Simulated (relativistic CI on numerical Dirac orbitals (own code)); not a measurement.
**Line list: Electric-dipole lines, Lv³⁸⁺**

Computed by Dirac-Coulomb-Breit CI, orbitals from a KLI potential per configuration, QED by a radiative potential, unscaled Slater integrals (own radial code, finite nucleus).

Configurations in the expansion (outside the closed core [Kr] 4d10 4f14): 5s²5p⁶5d¹⁰, 5s²5p⁶5d⁹5f, 5s²5p⁶5d⁹6s, 5s²5p⁶5d⁹5g, 5s²5p⁵5d¹⁰5f, 5s²5p⁶5d⁹6p, 5s²5p⁵5d¹⁰5g, 5s5p⁶5d¹⁰5f, 5s²5p⁶5d⁹6d. Double excitations out of closed p, d and f shells are left out; levels of such configurations are missing from the list, as are those of other unlisted configurations, and high levels can miss mixing partners.

| λ vac (Å) | Lower | Upper | A (s⁻¹) | log gf | S velocity/length |
| --- | --- | --- | --- | --- | --- |
| 24.746 | 5s²5p⁶5d⁹5f ³H°5 [20] | 5s²5p⁵5d¹⁰5f ³G4 [95] | 8.94e+12 | 0.87 | 0.98 |
| 24.747 | 5s²5p⁶5d⁹5f ³H°4 [14] | 5s²5p⁵5d¹⁰5f ³G3 [92] | 9.32e+12 | 0.78 | 0.99 |
| 33.016 | 5s²5p⁶5d¹⁰ ¹S0 [1] | 5s²5p⁶5d⁹6p ³D°1 [29] | 4.16e+12 | 0.31 | 0.78 |
| 40.705 | 5s²5p⁶5d¹⁰ ¹S0 [1] | 5s²5p⁶5d⁹5f ¹P°1 [23] | 1.30e+13 | 0.99 | 0.66 |
| 47.245 | 5s²5p⁶5d⁹5f ³P°0 [2] | 5s²5p⁶5d⁹5g ³D1 [47] | 1.54e+12 | 0.19 | 0.79 |
| 47.811 | 5s²5p⁶5d⁹5f ³P°1 [3] | 5s²5p⁶5d⁹5g ³D1 [47] | 2.10e+12 | 0.34 | 0.80 |
| 48.530 | 5s²5p⁶5d⁹5f ³D°2 [5] | 5s²5p⁶5d⁹5g ³G3 [48] | 1.13e+12 | 0.45 | 0.86 |
| 48.996 | 5s²5p⁶5d⁹5f ³F°3 [6] | 5s²5p⁶5d⁹5g ³G3 [48] | 1.36e+12 | 0.53 | 0.83 |
| 49.172 | 5s²5p⁶5d⁹5f ³F°3 [6] | 5s²5p⁶5d⁹5g ¹G4 [45] | 1.02e+12 | 0.52 | 0.91 |
| 49.235 | 5s²5p⁶5d⁹5f ¹D°2 [9] | 5s²5p⁵5d¹⁰5f ¹F3 [52] | 1.59e+12 | 0.61 | 0.81 |
| 49.697 | 5s²5p⁶5d⁹5f ³H°6 [8] | 5s²5p⁵5d¹⁰5f ³G5 [50] | 9.38e+11 | 0.58 | 0.92 |
| 49.823 | 5s²5p⁶5d⁹5f ³G°4 [7] | 5s²5p⁶5d⁹5g ¹H5 [43] | 1.31e+12 | 0.73 | 0.97 |
| 49.870 | 5s²5p⁶5d⁹5f ³H°4 [14] | 5s²5p⁶5d⁹5g ³I5 [58] | 1.72e+12 | 0.85 | 0.98 |
| 49.964 | 5s²5p⁶5d⁹5f ³H°5 [4] | 5s²5p⁶5d⁹5g ³I6 [40] | 1.68e+12 | 0.91 | 1.00 |
| 49.969 | 5s²5p⁶5d⁹5f ³F°4 [10] | 5s²5p⁵5d¹⁰5f ³F4 [51] | 1.23e+12 | 0.62 | 0.82 |
| 50.306 | 5s²5p⁶5d⁹5f ³G°5 [11] | 5s²5p⁵5d¹⁰5f ³F4 [51] | 1.03e+12 | 0.55 | 0.90 |
| 50.443 | 5s²5p⁶5d⁹5f ³D°3 [12] | 5s²5p⁵5d¹⁰5f ¹F3 [52] | 1.35e+12 | 0.56 | 0.85 |
| 50.512 | 5s²5p⁶5d⁹5f ³D°3 [12] | 5s²5p⁵5d¹⁰5f ³F4 [51] | 1.01e+12 | 0.54 | 0.85 |
| 50.611 | 5s²5p⁶5d⁹5f ³F°4 [10] | 5s²5p⁵5d¹⁰5f ³G5 [50] | 1.03e+12 | 0.64 | 0.87 |
| 50.957 | 5s²5p⁶5d⁹5f ³G°5 [11] | 5s²5p⁵5d¹⁰5f ³G5 [50] | 7.38e+11 | 0.50 | 0.83 |
| 51.204 | 5s²5p⁶5d⁹5g ³I7 [41] | 5s²5p⁵5d¹⁰5g ³H°6 [87] | 1.78e+12 | 0.96 | 0.78 |
| 51.832 | 5s²5p⁶5d⁹5f ³H°5 [4] | 5s²5p⁵5d¹⁰5f ³G4 [37] | 1.18e+12 | 0.63 | 0.96 |
| 51.883 | 5s²5p⁶5d⁹5f ³G°4 [22] | 5s²5p⁶5d⁹5g ³H5 [64] | 1.54e+12 | 0.83 | 0.93 |
| 51.958 | 5s²5p⁶5d⁹5f ³H°6 [8] | 5s²5p⁶5d⁹5g ³I7 [41] | 1.56e+12 | 0.98 | 1.01 |
| 52.044 | 5s²5p⁶5d⁹5f ³G°5 [11] | 5s²5p⁶5d⁹5g ³H6 [44] | 1.44e+12 | 0.88 | 0.96 |
| 52.076 | 5s²5p⁶5d⁹5f ³H°5 [20] | 5s²5p⁶5d⁹5g ³I6 [60] | 1.59e+12 | 0.93 | 0.98 |
| 52.671 | 5s²5p⁶5d⁹5f ³H°6 [8] | 5s²5p⁵5d¹⁰5f ³G5 [39] | 7.10e+11 | 0.51 | 1.01 |
| 58.368 | 5s²5p⁶5d⁹6p ³F°3 [27] | 5s²5p⁶5d⁹6d ³G4 [67] | 1.58e+12 | 0.86 | 1.02 |
| 67.443 | 5s²5p⁶5d⁹6s ³D3 [15] | 5s²5p⁶5d⁹6p ³F°4 [31] | 1.01e+12 | 0.79 | 1.00 |
| 114.76 | 5s²5p⁶5d⁹6p ³F°4 [31] | 5s²5p⁶5d⁹6d ³G5 [71] | 3.60e+11 | 0.89 | 0.99 |

Terms are leading LS components. Brackets give the number of a level in order of energy, since labels repeat. The list gives strong lines, with weight on those to low levels. Levels whose partners in the same complex of configurations lie outside the list can be far off, and so can their lines. Rates are taken at the computed energies, electric ones in the length gauge. A velocity-to-length ratio far from 1 marks an uncertain rate.

At this charge energies of transitions that change n are usually good to better than 1 %, and those within a shell (Δn = 0) to a few per cent.

LS names give the leading component of a level, which can be under half, so a name can repeat, a term be missing and a line seem to break the LS rules.

The calculation behind this needed 1.5 s on one thread of Intel Xeon Platinum 8259CL (Skylake/Cascade Lake). The host was shared with other jobs.
